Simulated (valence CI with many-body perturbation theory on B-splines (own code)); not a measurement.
# Energy levels of Og³⁵⁺

Computed by valence CI with perturbative core correlation (CI+MBPT): five valence electrons over a frozen Dirac-Fock core [Xe] 4f14 5d10, a basis of 7 s, 7 p, 7 d, 7 f, 4 g, 2 h functions for each j, with the one-electron correlation potential Σ1 (screened to all orders), the two-electron term Σ2, the three-electron term Σ3, Breit, model QED; selected single and double excitations, second order for the rest, scaled by the run's own slope (own B-spline code, finite nucleus).

No measured spectrum was set against this ion. As an estimate, large intervals hold to a few tenths of a per cent, small ones and those within an open d or f shell to about a per cent. Core correlation moves these levels by up to 20000 cm⁻¹, and in measured spectra 5 to 20 % of such shifts remained as error; rates that hang on mixing are uncertain with them. Among the levels kept, up to 370 cm⁻¹ of a level comes from second order outside the variational space, and about a tenth of that is noise between levels of different J, which matters for small intervals. The start configuration was taken from a lighter ion of the sequence.

Levels 46 to 52 of 52, with energies above the lowest level, (5f5/2^5) J=5/2. "Leading %" is the weight of the configuration and term that name the level; weights of strongly mixed levels are sums over their largest components and can fall short. In the jj column 3d3/2^4 stands for four electrons in 3d with j = 3/2.

| No. | Configuration | Term | J | E (cm⁻¹) | Leading % | Second component | Leading jj |
| --- | --- | --- | --- | --- | --- | --- | --- |
| 46 | 5f5 | 4G° | 5/2 | 220340 | 38 | 27 % 5f5 4F° | 5f5/2^3 5f7/2^2 (93 %) |
| 47 | 5f4 6s | 6F | 1/2 | 220900 | 64 | 32 % 5f4 6s 4D | 5f5/2^3 5f7/2 6s (97 %) |
| 48 | 5f4 6s | 6I | 7/2 | 222750 | 27 | 25 % 5f4 6s 4G | 5f5/2^3 5f7/2 6s (92 %) |
| 49 | 5f5 | 4D° | 7/2 | 226870 | 21 | 21 % 5f5 4F° | 5f5/2^3 5f7/2^2 (91 %) |
| 50 | 5f5 | 4G° | 5/2 | 227030 | 40 | 21 % 5f5 6P° | 5f5/2^3 5f7/2^2 (94 %) |
| 51 | 5f4 6s | 6F | 3/2 | 227590 | 34 | 24 % 5f4 6s 6G | 5f5/2^3 5f7/2 6s (96 %) |
| 52 | 5f5 | 2K° | 15/2 | 227670 | 40 | 23 % 5f5 2L° | 5f5/2^3 5f7/2^2 (96 %) |

Where two levels of one J and parity lie close, their mixing, g and order are uncertain.

Run time: the run behind this took 22 min of wall time on one thread of Intel Xeon at 2.3 GHz. The host was shared, so the time is rough.
